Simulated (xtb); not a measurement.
C₂H₅ClO₂Si, SMILES C(=C)(Cl)[SiH](O)O. All values are semi-empirical tight-binding results from xtb (GFN2-xTB unless named), good for trends rather than for accurate numbers. Coordinates come from a GFN2-xTB optimisation. The structure was generated by enumeration, and PubChem lists no compound with its InChIKey, so it may never have been made. The values are those of a single conformer.

Computed properties:
- orbital gap: 4.41 eV
- dipole moment: 1.69 D
- zero-point energy: 42.7 kcal/mol
- G − E(el) at 298.15 K (modified RRHO): 21.8 kcal/mol
- static polarisability (D4 model): 76.6 bohr³
- solvation energy, GFN2-xTB/ALPB(water): -8.5 kcal/mol
- solvation energy, GFN2-xTB/ALPB(toluene): -4.5 kcal/mol
